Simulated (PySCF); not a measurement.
BrH2NZn, SMILES [NH2][Zn][Br]. Atoms are numbered in the order given.

```xyz
5

Zn     0.8307    -0.0201     0.0000
Br    -1.4208     0.0060     0.0000
N      2.6538     0.1319     0.0000
H      3.1162    -0.2654    -0.8187
H      3.1162    -0.2654     0.8187
```

Geometry optimised at B3LYP-D3(BJ)/def2-SVP. One conformer was computed; it need not be the lowest.

These are ωB97X/def2-TZVPD run with PySCF values and carry that method's errors.

Atomic charges (e):

```
atom  meta-Löwdin    IAO
----  -----------  -----
Zn1           ___   1.32
Br2           ___  -0.68
N3            ___  -1.15
H4            ___   0.25
H5            ___   0.25
```

Problem. Some entries are withheld; supply them. (An estimate is asked for; the answer gives what the named calculation found.)

Solution. 
- Zn1, meta-Löwdin: 1.21
- Br2, meta-Löwdin: -0.64
- N3, meta-Löwdin: -0.98
- H4, meta-Löwdin: 0.21
- H5, meta-Löwdin: 0.21
